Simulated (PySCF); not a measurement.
O₂S₂, SMILES O=S(=O)=S. Atoms are numbered in the order given.

```xyz
4

S      0.0000     0.0000    -0.3915
S      0.0000     0.0000     1.5176
O      0.0000     1.2611    -1.1261
O      0.0000    -1.2611    -1.1261
```

The structure is a stationary point at B3LYP-D3(BJ)/def2-SVP.

Computed with B3LYP/def2-TZVPD in PySCF.

ESP charges are fitted to the potential on shells at 1.4 to 2.0 van der Waals radii. Atomic charges (e):

```json
[
 {"atom": "S1", "meta-Löwdin": "1.62", "ESP fit": "0.67", "IAO": "…"},
 {"atom": "S2", "meta-Löwdin": "-0.26", "ESP fit": "-0.08", "IAO": "…"},
 {"atom": "O3", "meta-Löwdin": "-0.68", "ESP fit": "-0.30", "IAO": "…"},
 {"atom": "O4", "meta-Löwdin": "-0.68", "ESP fit": "-0.30", "IAO": "…"}
]
```

Task: What belongs in the gaps? (The exact figures need the calculation; the answer reports its results.)

Result: 
- S1, IAO: 1.79
- S2, IAO: -0.29
- O3, IAO: -0.75
- O4, IAO: -0.75
